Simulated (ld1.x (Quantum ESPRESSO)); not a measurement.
## Logarithmic derivatives: Rh, TM

rhodium, norm-conserving Troullier–Martins (Kleinman–Bylander form), made with ld1.x (Quantum ESPRESSO) 7.5 (PBE, fully relativistic). Core [Ar] 3d10, reference 4s2 4p6 4d7 5s0 5p0 (charge +2). Waves: 4s (bound): rc 1.25 bohr; 4p (bound): rc 1.50 bohr; 4d (bound): rc 1.45 bohr. Local part: the d channel. Core correction: none.

Open shells are filled in proportion to 2j + 1 (rel_dist='average').

The phase is arctan(r·u′/u) with u = r·R(r), unwrapped; energies in Ry, scanned from -10 to 5 Ry. A pole is an energy at which the radial function vanishes at the test radius. The pseudo phase is shifted by a multiple of π to meet the all-electron one at the reference energy, and phase errors are pseudo minus all-electron; the curves can meet again beyond the range given. Levels narrower than the energy grid can be missing from the lists of poles.

For each channel, where are the poles, and over which energies does the pseudopotential scatter like the atom?

| channel | radius (bohr) | reference energy (Ry) | poles, all-electron | poles, pseudo | unbroken range about the reference energy with phases within 0.05 rad | phase error 1 Ry above the reference energy (rad) |
| --- | --- | --- | --- | --- | --- | --- |
| s | 1.65 | -7.60 | -6.79 | -6.79 | below 0.2 | -0.000 |
| p1/2 | 1.65 | -5.43 | -4.28 | -4.29 | below 2.0 | -0.000 |
| p3/2 | 1.65 | -5.14 | -3.86 | -3.86 | below 2.2 | -0.000 |
| d3/2 | 1.65 | -1.91 | 0.43 | 0.48 | the whole range | +0.010 |
| d5/2 | 1.65 | -1.88 | 0.52 | 0.48 | the whole range | -0.007 |

Phases in the d5/2 channel:

| E (Ry) | all-electron | pseudo |
| --- | --- | --- |
| -10.00 | 1.350 | 1.350 |
| -9.52 | 1.342 | 1.342 |
| -9.04 | 1.333 | 1.333 |
| -8.56 | 1.323 | 1.323 |
| -8.08 | 1.312 | 1.312 |
| -7.60 | 1.299 | 1.299 |
| -7.12 | 1.284 | 1.284 |
| -6.64 | 1.266 | 1.266 |
| -6.16 | 1.244 | 1.244 |
| -5.68 | 1.217 | 1.216 |
| -5.20 | 1.181 | 1.180 |
| -4.72 | 1.133 | 1.132 |
| -4.24 | 1.064 | 1.062 |
| -3.76 | 0.957 | 0.954 |
| -3.28 | 0.771 | 0.764 |
| -2.80 | 0.406 | 0.390 |
| -2.32 | -0.244 | -0.270 |
| -1.84 | -0.855 | -0.873 |
| -1.36 | -1.181 | -1.192 |
| -0.88 | -1.353 | -1.359 |
| -0.40 | -1.455 | -1.460 |
| 0.08 | -1.524 | -1.528 |
| 0.56 | -1.575 | -1.579 |
| 1.04 | -1.616 | -1.619 |
| 1.52 | -1.651 | -1.654 |
| 2.00 | -1.682 | -1.686 |
| 2.48 | -1.712 | -1.716 |
| 2.96 | -1.742 | -1.747 |
| 3.44 | -1.774 | -1.779 |
| 3.92 | -1.809 | -1.815 |
| 4.40 | -1.848 | -1.855 |
| 4.88 | -1.895 | -1.905 |

Cost: the calculation behind this took 2.4 s (wall time) on one thread (processor not recorded).
